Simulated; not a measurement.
All-electron atom: Pu49+ in [Kr] 4d8 6p1 (not the ground configuration). All-electron calculation, Dirac Kohn-Sham, PBE, spin-unpolarised, spherical densities, finite nucleus; open shells fill j = l - 1/2 first; Fermi nuclear charge, rms radius 5.8948 fm. Program: a radial shooting solver on a logarithmic mesh with Libxc functionals. Some entries of the table are withheld. Estimate them.

orbital,occ.,eigenvalue (eV),<1/r> (bohr^-1),r(max) (bohr)
1s1/2,2,-124293.7,(1),0.007818
2s1/2,2,-25374.84,32.35,0.04700
2p1/2,2,-24597.92,(2),0.03331
2p3/2,4,-20337.05,(3),0.04250
3s1/2,2,-8214.098,11.85,0.1323
3p1/2,2,-7861.515,11.76,0.1223
3p3/2,4,-6855.088,9.399,0.1401
3d3/2,4,-6300.944,9.275,0.1076
3d5/2,6,-6098.427,8.810,0.1123
4s1/2,2,-3636.318,(4),0.2841
4p1/2,2,(5),5.407,0.2785
4p3/2,4,(6),4.596,0.3079
4d3/2,4,-2911.586,4.468,0.2913
4d5/2,4,-2847.858,4.307,0.2991
6p1/2,1,-1255.442,1.911,0.8417
6p3/2,0,-1187.138,1.739,0.8932

Answer. 
(1) 1s1/2 <1/r> (bohr^-1): 127.3
(2) 2p1/2 <1/r> (bohr^-1): 32.34
(3) 2p3/2 <1/r> (bohr^-1): 23.37
(4) 4s1/2 <1/r> (bohr^-1): 5.490
(5) 4p1/2 eigenvalue (eV): -3477.315
(6) 4p3/2 eigenvalue (eV): -3158.262

Run time: the calculation behind this took 0.11 s of wall time on one thread (processor not recorded).
